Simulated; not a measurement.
Start from `CC1=[N+](C)[AlH2-][N]1C` and change one atom or group to get `C/N=C(\C)[SiH3]`.

PBE0-D4/def2-TZVP geometries, multiplicity 1.

```csv
property,`CC1=[N+](C)[AlH2-][N]1C`
LUMO energy (ωB97M-V/def2-TZVPP) / eV,1.94
size of the dipole moment (ωB97M-V/def2-TZVPP) / D,4.66
HOMO–LUMO gap (ωB97M-V/def2-TZVPP) / eV,10.53
LUMO energy (PBE/def2-TZVPP) / eV,-0.95
LUMO energy (PBE0/def2-TZVPP) / eV,0.02
size of the dipole moment (PBE/def2-TZVPP) / D,4.37
```

Task: Give the same properties after the change, and the shifts. (Estimate.)

Result: The calculation gave: 
```csv
property,`C/N=C(\C)[SiH3]`,shift
LUMO energy (ωB97M-V/def2-TZVPP) / eV,1.58,-0.36
size of the dipole moment (ωB97M-V/def2-TZVPP) / D,2.12,-2.54
HOMO–LUMO gap (ωB97M-V/def2-TZVPP) / eV,10.74,0.21
LUMO energy (PBE/def2-TZVPP) / eV,-1.65,-0.70
LUMO energy (PBE0/def2-TZVPP) / eV,-0.60,-0.62
size of the dipole moment (PBE/def2-TZVPP) / D,2.11,-2.26
```

With PBE0 the HOMO falls by 0.47 eV and the LUMO falls by 0.62 eV, so the gap narrows by about 0.15 eV. PBE moves the HOMO by -0.25 eV and ωB97M-V by -0.57 eV. Dipoles are sizes alone; their direction can turn.

Positive LUMOs are unbound, so they and the gaps depend on the basis.

Wall times of runs on species here: PBE0-D4/def2-TZVP relaxation (2 runs), 50 to 54 s each. They ran on 2 to 4 threads of AMD EPYC 7R13 or Arm Neoverse V1, plus one NVIDIA H100 GPU for one of the runs. Shared hosts and GPUs; development build.
